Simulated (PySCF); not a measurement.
A side-by-side comparison of computed properties.

First species: C₄H₅F₃O₂.
Atom-mapped SMILES: `[F:1][C:2]([F:3])([F:4])[C@H:5]1[CH2:6][O:7][CH2:8][O:9]1` (hydrogens: H10 on C5; H11, H12 on C6; H13, H14 on C8)

Structure used (GFN2-xTB), in Å, numbered top down from 1:
```
atom  x, y, z in Å
F1     2.415   -0.684    0.432
C2     1.620    0.325    0.034
F3     2.341    1.086   -0.789
F4     1.357    1.057    1.122
C5     0.349   -0.218   -0.634
C6    -0.456   -1.117    0.341
O7    -1.758   -0.592    0.272
C8    -1.598    0.758   -0.036
O9    -0.534    0.822   -0.963
H10    0.658   -0.728   -1.552
H11   -0.052   -1.037    1.359
H12   -0.485   -2.162    0.037
H13   -1.354    1.350    0.865
H14   -2.504    1.138   -0.511
```

Second species: C6H9NS.
InChI=1S/C6H9NS/c1-5(2)6-3-4-8-7-6/h3-5H,1-2H3

Levels: PBE0/def2-SVPD for HOMO energy, LUMO energy, HOMO–LUMO gap and static isotropic polarisability; TDDFT PBE0/def2-SVPD for lowest singlet excitation; TDA PBE0/def2-SVPD for lowest triplet excitation (Tamm–Dancoff). Geometries: GFN2-xTB. Each species is one conformer at its optimised geometry, gas phase, non-relativistic unless stated. Electronic properties by PySCF.

Dipoles, sizes and rotational constants follow the conformer. The torsions of the flexible species, by atom-mapped SMILES:
- `[CH3:1][CH:2]([CH3:3])[c:4]1[cH:5][cH:6][s:7][n:8]1`: C1–C2–C4–C5 -61°

The conformers of `FC(F)(F)[C@H]1COCO1` aren't listed.

```json
{"property": "HOMO energy", "column X": "-7.29 eV", "column Y": "-8.27 eV"}
{"property": "LUMO energy", "column X": "-0.80 eV", "column Y": "0.50 eV"}
{"property": "HOMO–LUMO gap", "column X": "6.49 eV", "column Y": "8.77 eV"}
{"property": "lowest singlet excitation", "column X": "5.68 eV", "column Y": "7.52 eV"}
{"property": "lowest triplet excitation (Tamm–Dancoff)", "column X": "4.15 eV", "column Y": "7.34 eV"}
{"property": "static isotropic polarisability", "column X": "93.5 au", "column Y": "55.7 au"}
```

Which column belongs to which species?

Column X is the second species and column Y the first. The first has 14 atoms and 72 electrons, the second 17 and 68.

How does each property change from the first species to the second?

HOMO energy +0.98 eV; LUMO energy -1.30 eV; HOMO–LUMO gap -2.28 eV; lowest singlet excitation -1.84 eV; lowest triplet excitation (Tamm–Dancoff) -3.19 eV; static isotropic polarisability +37.8 au.

On the first: The principal polarisabilities are 50.3, 54.9 and 61.9 au; their mean is the isotropic value. The polarisability is 8.26 Å³ as a volume (1 au = 0.148185 Å³), or 0.77 au for each of the 72 electrons.

On the second: In wavenumbers S1 is 45800 cm⁻¹ (1 eV = 8065.54 cm⁻¹). The principal polarisabilities are 73.3, 87.5 and 119.7 au; their mean is the isotropic value.

Run times: of two timed runs behind this (TDDFT PBE0/def2-SVPD; inputs of 14 to 17 atoms), the shorter took 44 s of wall time and the longer 71 s, on one thread of Intel Xeon Platinum 8488C (where recorded). Some hosts were shared with other jobs, which can slow a run.
